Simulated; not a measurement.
Harmonic frequencies (cm⁻¹) at PBE0-D4/def2-TZVP from the program: 71, 117, 173, 186, 332, 362, 415, 530, 610, 699, 815, 838, 922, 1023, 1024, 1040, 1292, 1446, 1671, 2273, 2337, 3142, 3155, 3229.

Each molecule was computed in one conformer, which needn't be the lowest.

**Question.** Which molecule is it?
A. `C=C(F)B[SiH3]`
B. `O=C1C[SiH]1[SiH3]`
C. `C=C[SiH](F)C#N`
D. `C[CH2][AlH][SeH]`

**Answer.** C.

Wall times of runs on species here: PBE0-D4/def2-TZVP vibrational analysis (4 runs), 52 s to 2.8 min each. They ran on 4 threads of AMD EPYC 9R45 or Arm Neoverse V2 (where recorded). Some shared hosts; development build.
